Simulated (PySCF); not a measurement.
All values below come from PySCF with PBE-D3(BJ)/def2-TZVP. All species are isolated molecules in the gas phase. One relaxed conformer stands for a flexible species; it need not be the lowest. Excitations are Tamm–Dancoff values on a coarser integration grid. The basis has no diffuse functions, so Rydberg states are missing or too high.

Reference species (SMILES): `C=[Si](N)[SiH3]` (neutral, multiplicity 1).

```json
{
 "S1 excitation (TDA)": "3.91 eV",
 "HOMO": "-4.74 eV"
}
```

Changed species: `[SiH2](N=C)[SiH3]` (C–N–Si–Si torsion 114°).

**Question.** Predict the effect on the S1 excitation (TDA) and HOMO.

**Answer.** the S1 excitation (TDA) increases by 0.02 eV, to 3.93 eV; the HOMO decreases by 1.15 eV, to -5.89 eV.
